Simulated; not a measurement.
Results of a calculation; reference values are marked as such.
Correlation energies from several functionals, in hartree. Species: B2+ [He] 2s1; Cm3+ [Rn] 5f7; Rh4+ [Kr] 4d5. Level of theory: non-relativistic Kohn-Sham, PBE, spin-polarised, spherical densities, point nucleus (a radial shooting solver on a logarithmic mesh with Libxc functionals). Every spin shell is full or empty, so the densities are truly spherical. Functionals are evaluated on that one density, not self-consistently.

[
 {"functional": "PW92", "B2+": "-0.18949", "Cm3+": "-10.023", "Rh4+": "-3.9656"},
 {"functional": "VWN5", "B2+": "-0.19042", "Cm3+": "-10.062", "Rh4+": "-3.9840"},
 {"functional": "PZ", "B2+": "-0.18866", "Cm3+": "-10.026", "Rh4+": "-3.9569"},
 {"functional": "Wigner", "B2+": "-0.11104", "Cm3+": "-4.9818", "Rh4+": "-2.1125"},
 {"functional": "Chachiyo", "B2+": "-0.18594", "Cm3+": "-9.9128", "Rh4+": "-3.9082"},
 {"functional": "PBE", "B2+": "-0.055411", "Cm3+": "-5.9755", "Rh4+": "-2.1588"},
 {"functional": "PBEsol", "B2+": "-0.071135", "Cm3+": "-6.6640", "Rh4+": "-2.4511"},
 {"functional": "LYP", "B2+": "-0.067173", "Cm3+": "-5.1395", "Rh4+": "-2.0686"},
 {"functional": "P86", "B2+": "-0.057615", "Cm3+": "-6.6953", "Rh4+": "-2.4459"},
 {"functional": "PW91", "B2+": "-0.065173", "Cm3+": "-6.4023", "Rh4+": "-2.3433"},
 {"functional": "OP (B88)", "B2+": "-0.072827", "Cm3+": "-5.0635", "Rh4+": "-2.0069"},
 {"functional": "TPSS", "B2+": "-0.053629", "Cm3+": "-5.9726", "Rh4+": "-2.1607"},
 {"functional": "revTPSS", "B2+": "-0.056388", "Cm3+": "-6.0155", "Rh4+": "-2.1854"},
 {"functional": "r2SCAN", "B2+": "-0.053034", "Cm3+": "-6.0363", "Rh4+": "-2.1573"},
 {"functional": "B95", "B2+": "-0.068225", "Cm3+": "-7.4833", "Rh4+": "-2.6372"}
]

Time and hardware: 3 timed runs behind this took 0.13 to 0.46 s of wall time each, on one thread (processor not recorded).
